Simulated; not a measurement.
C2H4Cl2Si can be A, `Cl[Si]1(Cl)CC1`, or B, `Cl[C@@H]1[SiH2][C@H]1Cl`.

Program: an electronic-structure code. Geometries: PBE0-D4/def2-TZVP. ΔE: electronic, gas phase. CBS: MP2 limit from def2 TZ/QZ plus the TZ coupled-cluster correction, frozen cores. DFT in def2-TZVPP. B3LYP here is the variant with VWN-RPA as its local correlation; programs differ in this.

Q: Which isomer does CCSD(T)/CBS put lower? Give the gap. (Best estimate.)

A: The calculation gave: A, by 77.0 kcal/mol.

Q: Give E(B) − E(A) in kcal/mol with B3LYP-D4, HF/def2-TZVPP, PBE-D4, CCSD(T)/def2-TZVPP, r2SCAN-D4, ωB97M-V, B3LYP. (Best estimate.)

A: the program gave: B3LYP-D4 75.4, HF/def2-TZVPP 80.1, PBE-D4 73.4, CCSD(T)/def2-TZVPP 76.6, r2SCAN-D4 78.3, ωB97M-V 77.6, B3LYP 75.5. None reverses the order clearly.

Largest T1 diagnostic: 0.011.

From PBE to PBE0 (25 % exact exchange), in def2-TZVPP and without D4, E(B) − E(A) moves by +2.9 kcal/mol. In def2-TZVPP, CCSD(T) changes the Hartree–Fock value by −3.5 kcal/mol (the triples alone add −0.9 kcal/mol) and MP2 changes it by −1.3 kcal/mol.

Wall times of runs on species here (9 atoms): PBE-D4/def2-TZVPP single point (2 runs), 2.8 to 3 s each; PBE0-D4/def2-TZVP vibrational analysis, 2.7 min. They ran on 4 threads of Arm Neoverse V1. The hosts were shared, and the program was a development build.
